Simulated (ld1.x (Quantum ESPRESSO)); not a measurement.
## Building the PAW potential for ytterbium (Yb) (PBE, fully relativistic).

The input file (ld1.x (Quantum ESPRESSO) 7.5):

```
&input
   title='Yb', zed=70., rel=2, dft='PBE', iswitch=3,
   config='[Xe] 4f13 5d0 5f-2 6s0 6p0', rel_dist='average',
   nld=7, rlderiv=2.90, eminld=-8.0, emaxld=5.0, deld=0.04
 /
 &inputp
   pseudotype=3, lpaw=.true., tm=.true., lloc=-1, rcloc=1.75,
   nlcc=.true., new_core_ps=.true., rcore=1.55,
   which_augfun='BESSEL', rmatch_augfun=1.10,
   file_pseudopw='Yb.UPF', file_wfcaegen='ae.wfc', file_wfcncgen='nc.wfc', file_beta='beta', file_chi='chi', file_wfcusgen='us.wfc'
 /
7
5S  1  0   2.00   0.00  1.50  1.65  0.0
6S  2  0   0.00   0.00  1.50  1.65  0.0
5P  2  1   6.00   0.00  2.45  2.60  0.0
6P  3  1   0.00   0.00  2.45  2.60  0.0
5D  3  2   0.00   0.00  1.70  1.95  0.0
5D  3  2   0.00  -0.40  1.70  1.95  0.0
5F  4  3  -2.00   0.05  2.05  2.65  0.0
 &test
   configts(1)='5s2 5p6 5d0 6s0 6p0'
 /
```

Command:

```bash
ld1.x < Yb.in > Yb.out
```

The program printed (shortened: banner, matrices, multipoles, cross overlaps and the repeated all-electron block are left out):

```
Program LD1 v.7.5

     !!!!!!!!!!!!!!!!!!! WARNING !!!!!!!!!!!!!!!!!!!!!!!
     Message from routine ld1_readin:
     US requires at least two energies per channel 5F
     !!!!!!!!!!!!!!!!!!!!!!!!!!!!!!!!!!!!!!!!!!!!!!!!!!!

     !!!!!!!!!!!!!!!!!!! WARNING !!!!!!!!!!!!!!!!!!!!!!!
     Message from routine ld1_readin:
     US requires at least two energies per channel 5F
     !!!!!!!!!!!!!!!!!!!!!!!!!!!!!!!!!!!!!!!!!!!!!!!!!!!
     --------------------------- All-electron run ----------------------------

     Yb
     dirac relativistic calculation

     atomic number is 70.00
     dft =PBE   lsd =0 sic =0 latt =0  beta=0.20 tr2=1.0E-14
     Exchange-correlation= PBE
                           (   1   4   3   4   0   0   0)
     mesh =1269 r(mesh) =  99.63413 a.u. xmin = -7.00 dx = 0.01250
     1 Ry =  13.60569312 eV, c = 137.03599908

     n l j   nl                  e(Ry)          e(Ha)          e(eV)
     Spin orbit split results
     1 0 0.5 1S 1( 2.00)     -4498.2673     -2249.1336    -61202.0442
     2 0 0.5 2S 1( 2.00)      -763.7097      -381.8549    -10390.8001
     2 1 0.5 2P 1( 2.00)      -728.4632      -364.2316     -9911.2466
     2 1 1.5 2P 1( 4.00)      -651.5047      -325.7524     -8864.1733
     3 0 0.5 3S 1( 2.00)      -174.0940       -87.0470     -2368.6697
     3 1 0.5 3P 1( 2.00)      -158.5609       -79.2804     -2157.3304
     3 1 1.5 3P 1( 4.00)      -142.2272       -71.1136     -1935.0994
     4 0 0.5 4S 1( 2.00)       -36.2612       -18.1306      -493.3583
     4 1 0.5 4P 1( 2.00)       -29.9767       -14.9884      -407.8539
     4 1 1.5 4P 1( 4.00)       -26.2717       -13.1358      -357.4442
     3 2 1.5 3D 1( 4.00)      -115.8289       -57.9144     -1575.9323
     3 2 2.5 3D 1( 6.00)      -112.2612       -56.1306     -1527.3916
     5 0 0.5 5S 1( 2.00)        -6.2925        -3.1462       -85.6133
     5 1 0.5 5P 1( 2.00)        -4.5435        -2.2718       -61.8177
     5 1 1.5 5P 1( 4.00)        -4.0544        -2.0272       -55.1631
     4 2 1.5 4D 1( 4.00)       -15.9432        -7.9716      -216.9189
     4 2 2.5 4D 1( 6.00)       -15.2672        -7.6336      -207.7210
     4 3 2.5 4F 1( 5.57)        -2.6985        -1.3493       -36.7153
     4 3 3.5 4F 1( 7.43)        -2.5958        -1.2979       -35.3181
     5 2 1.5 5D 1( 0.00)        -1.8654        -0.9327       -25.3802
     5 2 2.5 5D 1( 0.00)        -1.8238        -0.9119       -24.8136
     6 0 0.5 6S 1( 0.00)        -1.7811        -0.8905       -24.2325
     6 1 0.5 6P 1( 0.00)        -1.3812        -0.6906       -18.7926
     6 1 1.5 6P 1( 0.00)        -1.3012        -0.6506       -17.7035
     Averaged results
     1 0     1S 1( 2.00)     -4498.2673     -2249.1336    -61202.0442
     2 0     2S 1( 2.00)      -763.7097      -381.8549    -10390.8001
     2 1     2P 1( 6.00)      -677.1575      -338.5788     -9213.1978
     3 0     3S 1( 2.00)      -174.0940       -87.0470     -2368.6697
     3 1     3P 1( 6.00)      -147.6717       -73.8359     -2009.1764
     4 0     4S 1( 2.00)       -36.2612       -18.1306      -493.3583
     4 1     4P 1( 6.00)       -27.5067       -13.7533      -374.2474
     3 2     3D 1(10.00)      -113.6883       -56.8441     -1546.8079
     5 0     5S 1( 2.00)        -6.2925        -3.1462       -85.6133
     5 1     5P 1( 6.00)        -4.2174        -2.1087       -57.3813
     4 2     4D 1(10.00)       -15.5376        -7.7688      -211.4001
     4 3     4F 1(13.00)        -2.6398        -1.3199       -35.9169
     5 2     5D 1( 0.00)        -1.8404        -0.9202       -25.0403
     6 0     6S 1( 0.00)        -1.7811        -0.8905       -24.2325
     6 1     6P 1( 0.00)        -1.3279        -0.6639       -18.0666

     final scf error:  2.7E-15 reached in  30 iterations

     Etot =  -28148.602735 Ry,  -14074.301367 Ha, -382981.250652 eV

     Ekin =   31279.480715 Ry,   15639.740357 Ha,  425579.015650 eV
     Encl =  -69747.097696 Ry,  -34873.548848 Ha, -948957.607465 eV
     Eh   =   10906.231296 Ry,    5453.115648 Ha,  148386.836146 eV
     Exc  =    -587.217050 Ry,    -293.608525 Ha,   -7989.494983 eV

     normalization and overlap integrals

     s(1S/1S) =  1.000000  <r> =   0.0197  <r2> =    0.0005  r(max) =   0.0123
     s(2S/2S) =  1.000000  <r> =   0.0827  <r2> =    0.0082  r(max) =   0.0708
     s(2P/2P) =  1.000000  <r> =   0.0687  <r2> =    0.0059  r(max) =   0.0531
     s(2P/2P) =  1.000000  <r> =   0.0762  <r2> =    0.0071  r(max) =   0.0594
     s(3S/3S) =  1.000000  <r> =   0.2162  <r2> =    0.0536  r(max) =   0.1997
     s(3P/3P) =  1.000000  <r> =   0.2061  <r2> =    0.0495  r(max) =   0.1876
     s(3P/3P) =  1.000000  <r> =   0.2201  <r2> =    0.0562  r(max) =   0.1997
     s(4S/4S) =  1.000000  <r> =   0.4875  <r2> =    0.2685  r(max) =   0.4557
     s(4P/4P) =  1.000000  <r> =   0.4952  <r2> =    0.2794  r(max) =   0.4557
     s(4P/4P) =  1.000000  <r> =   0.5274  <r2> =    0.3167  r(max) =   0.4851
     s(3D/3D) =  1.000000  <r> =   0.1935  <r2> =    0.0440  r(max) =   0.1575
     s(3D/3D) =  1.000000  <r> =   0.1978  <r2> =    0.0459  r(max) =   0.1615
     s(5S/5S) =  1.000000  <r> =   1.1869  <r2> =    1.5840  r(max) =   1.0661
     s(5P/5P) =  1.000000  <r> =   1.3214  <r2> =    1.9784  r(max) =   1.1491
     s(5P/5P) =  1.000000  <r> =   1.4215  <r2> =    2.2889  r(max) =   1.2386
     s(4D/4D) =  1.000000  <r> =   0.5521  <r2> =    0.3541  r(max) =   0.4851
     s(4D/4D) =  1.000000  <r> =   0.5635  <r2> =    0.3687  r(max) =   0.4973
     s(4F/4F) =  1.000000  <r> =   0.7251  <r2> =    0.6868  r(max) =   0.4790
     s(4F/4F) =  1.000000  <r> =   0.7388  <r2> =    0.7156  r(max) =   0.4851
     s(5D/5D) =  1.000000  <r> =   2.0269  <r2> =    4.7517  r(max) =   1.6512
     s(5D/5D) =  1.000000  <r> =   2.0716  <r2> =    4.9583  r(max) =   1.6930
     s(6S/6S) =  1.000000  <r> =   2.8899  <r2> =    9.2964  r(max) =   2.6552
     s(6P/6P) =  1.000000  <r> =   3.3323  <r2> =   12.3939  r(max) =   3.0465
     s(6P/6P) =  1.000000  <r> =   3.5076  <r2> =   13.7347  r(max) =   3.2430

     ------------------------ End of All-electron run ------------------------

     --------------------- Generating PAW atomic setup --------------------

      Generating local potential from pseudized AE potential:
      Matching radius rcloc =   1.7500

      Local pseudo, rcloc= 1.736 Estimated cut-off energy=     7.77 Ry

      Computing core charge for nlcc:

       r > 1.55 : true rho core
      Core charge pseudized with two Bessel functions
      Integrated core pseudo-charge :   6.20

     Fully relativistic calculation: |psi|^2

     Wfc 5S LC norm =  0.99966292 SC norm =  0.00033707 missing  0.00000001
     Speed at rcutus      0.641 a.u.,  v/c =  0.004677,  (v/c)^2 = -0.00002187

     Wfc 6S LC norm =  0.99993405 SC norm =  0.00006295 missing  0.00000300
     Speed at rcutus      0.472 a.u.,  v/c =  0.003445,  (v/c)^2 =  0.00001187

     Wfc 5P LC norm =  0.99972997 SC norm =  0.00027000 missing  0.00000003
     Speed at rcutus      0.279 a.u.,  v/c =  0.002035,  (v/c)^2 = -0.00000414

     Wfc 5P LC norm =  0.99976541 SC norm =  0.00023443 missing  0.00000016
     Speed at rcutus      0.302 a.u.,  v/c =  0.002204,  (v/c)^2 = -0.00000486

     Wfc 6P LC norm =  0.99994786 SC norm =  0.00005168 missing  0.00000045
     Speed at rcutus      0.699 a.u.,  v/c =  0.005101,  (v/c)^2 =  0.00002602

     Wfc 6P LC norm =  0.99995139 SC norm =  0.00004332 missing  0.00000530
     Speed at rcutus      0.647 a.u.,  v/c =  0.004723,  (v/c)^2 =  0.00002231

     Wfc 5D LC norm =  0.99988824 SC norm =  0.00011166 missing  0.00000011
     Speed at rcutus      1.057 a.u.,  v/c =  0.007710,  (v/c)^2 =  0.00005945

     Wfc 5D LC norm =  0.99989310 SC norm =  0.00010432 missing  0.00000258
     Speed at rcutus      1.069 a.u.,  v/c =  0.007799,  (v/c)^2 =  0.00006082
      Wfc-us  5S rcutus= 1.651  Estimated cut-off energy=    19.43 Ry
      Wfc-us  6S rcutus= 1.651  Estimated cut-off energy=    37.31 Ry
      Wfc-us  5P rcutus= 2.590  Estimated cut-off energy=    13.30 Ry
      Wfc-us  5P rcutus= 2.590  Estimated cut-off energy=    13.12 Ry
      Wfc-us  6P rcutus= 2.590  Estimated cut-off energy=    10.44 Ry
      Wfc-us  6P rcutus= 2.590  Estimated cut-off energy=    24.88 Ry
      Wfc-us  5D rcutus= 1.967  Estimated cut-off energy=    29.28 Ry
      Wfc-us  5D rcutus= 1.967  Estimated cut-off energy=    29.20 Ry
      Wfc-us  5D rcutus= 1.967  Estimated cut-off energy=    34.49 Ry
      Wfc-us  5D rcutus= 1.967  Estimated cut-off energy=    33.85 Ry
      Wfc-us  5F rcutus= 2.655  Estimated cut-off energy=    21.67 Ry
      Wfc-us  5F rcutus= 2.655  Estimated cut-off energy=    21.64 Ry

     Required augmentation: BESSEL   radius:    1.100000
     Suggested rho cutoff for augmentation: 126.19 Ry

     Estimated PAW energy = -651.241887 Ryd

     ------------------- End of pseudopotential generation -------------------

     Computing logarithmic derivative in   2.91618
     Computing logarithmic derivative in   2.91618
     Computing the partial wave expansion
     R is outside the sphere for l=    0 j= 0.50
     R is outside the sphere for l=    0 j= 0.50
     R is outside the sphere for l=    1 j= 0.50
     R is outside the sphere for l=    1 j= 0.50
     R is outside the sphere for l=    1 j= 1.50
     R is outside the sphere for l=    1 j= 1.50
     R is outside the sphere for l=    2 j= 1.50
     R is outside the sphere for l=    2 j= 1.50
     R is outside the sphere for l=    2 j= 2.50
     R is outside the sphere for l=    2 j= 2.50
     R is outside the sphere for l=    3 j= 2.50
     R is outside the sphere for l=    3 j= 3.50

     ---------------------- Testing the pseudopotential ----------------------

     Yb
     dirac relativistic calculation

     atomic number is 70.00   valence charge is 11.00
     dft = SLA  PW   PBX  PBC   lsd =0 sic =0 latt =0  beta=0.20 tr2=1.0E-14
     mesh =1269 r(mesh) =  99.63413 xmin = -7.00 dx = 0.01250

     n l  j  nl             e AE (Ry)       e PS (Ry)    De AE-PS (Ry)
     1 0 0.5 5S   1( 2.00)       -6.29246       -6.29246       -0.00000
     2 1 0.5 5P   1( 2.00)       -4.54351       -4.54351       -0.00000
     2 1 1.5 5P   1( 4.00)       -4.05441       -4.05441       -0.00000
     3 2 1.5 5D   1( 0.00)       -1.86541       -1.86541       -0.00000
     3 2 2.5 5D   1( 0.00)       -1.82377       -1.82377        0.00000
     2 0 0.5 6S   1( 0.00)       -1.78105       -1.78104       -0.00001
     3 1 0.5 6P   1( 0.00)       -1.38123       -1.38123       -0.00000
     3 1 1.5 6P   1( 0.00)       -1.30119       -1.30119        0.00000

     eps = 6.0E-16  iter =  4

     Etot =  -28148.602735 Ry,  -14074.301367 Ha, -382981.250652 eV
     Etotps =  -651.241882 Ry,    -325.620941 Ha,   -8860.597198 eV

     Ekin =     171.626579 Ry,      85.813289 Ha,    2335.098560 eV
     Encl =    -278.744793 Ry,    -139.372396 Ha,   -3792.516111 eV
     Ehrt =      43.093388 Ry,      21.546694 Ha,     586.315416 eV
     Ecxc =    -587.217056 Ry,    -293.608528 Ha,   -7989.495063 eV
     (Ecc =      -8.283863 Ry,      -4.141931 Ha,    -112.707697 eV)

     ---------------------- End of pseudopotential test ----------------------
```

Generation and configuration tests took about 2.1 s on one core of a shared server CPU.

Transferability test of the new file with ld1.x, input:

```
&input
   title='Yb', zed=70., rel=2, dft='PBE', iswitch=2,
   config='[Xe] 4f13 5d0 5f-2 6s0 6p0', rel_dist='average'
 /
 &test
   file_pseudo='Yb.UPF', nconf=8,
   configts(1)='5s2 5p6 5d0 6s0 6p0',
   configts(2)='5s2 5p6 5d1 6s2 6p0',
   configts(3)='5s2 5p6 5d1 6s1 6p0',
   configts(4)='5s2 5p6 5d1 6s0 6p0',
   configts(5)='5s2 5p6 5d2 6s0 6p0',
   configts(6)='5s2 5p6 5d0 6s2 6p1',
   configts(7)='5s2 5p6 5d1.5 6s1.5 6p0',
   configts(8)='5s1 5p6 5d1 6s2 6p0'
 /
```

```bash
ld1.x < Yb.test.in > Yb.test.out
```

Pseudopotential blocks of its output, shortened (energy terms left out):

```
     ---------------------- Testing the pseudopotential ----------------------

     n l  j  nl             e AE (Ry)       e PS (Ry)    De AE-PS (Ry)
     1 0 0.5 5S   1( 2.00)       -6.29246       -6.29246       -0.00000
     2 1 0.5 5P   1( 2.00)       -4.54351       -4.54351       -0.00000
     2 1 1.5 5P   1( 4.00)       -4.05441       -4.05441       -0.00000
     3 2 1.5 5D   1( 0.00)       -1.86541       -1.86541       -0.00000
     3 2 2.5 5D   1( 0.00)       -1.82377       -1.82377        0.00000
     2 0 0.5 6S   1( 0.00)       -1.78105       -1.78104       -0.00001
     3 1 0.5 6P   1( 0.00)       -1.38123       -1.38123       -0.00000
     3 1 1.5 6P   1( 0.00)       -1.30119       -1.30119        0.00000

     eps = 6.3E-16  iter =  4

     Etot =  -28148.602735 Ry,  -14074.301367 Ha, -382981.250652 eV
     Etotps =  -651.241882 Ry,    -325.620941 Ha,   -8860.597198 eV

     ---------------------- End of pseudopotential test ----------------------
```

The test run then stopped with an error in new_paw_hamiltonian: “negative rho”.
